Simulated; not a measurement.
Coherent X-ray form factor from a spherical all-electron density. All-electron calculation, Dirac Kohn-Sham, Wu-Cohen GGA, spin-unpolarised, spherical densities, finite nucleus; Fermi nuclear charge, rms radius of each element as measured or else 0.836 A^(1/3) + 0.57 fm. Program: a radial shooting solver on a logarithmic mesh with Libxc functionals.

sin(theta)/lambda (1/angstrom)  f0 (electrons)
0.05                                   105.520
0.1                                    101.720
0.15                                    96.827
0.2                                     91.701
0.25                                    86.702
0.3                                     81.930
0.4                                     73.179
0.5                                     65.598
0.6                                     59.199
0.8                                     49.369
1                                       42.342
1.25                                    35.916
1.5                                     30.920
2                                       23.086

The species is in the configuration that NIST lists as its ground one. Which atom or ion scatters so?

Answer. Neutral bohrium, [Rn] 5f14 6d5 7s2. Extrapolating in s^2 from the first two rows gives f0(0) = 106.8, near the electron count 107; among species with that count, the fall with angle is slower the higher Z, and the table is that of Z = 107; from so few rows the species is fixed only to a neighbour or two.

Run time: the calculation behind this needed 0.26 s of wall time on one thread (processor not recorded).
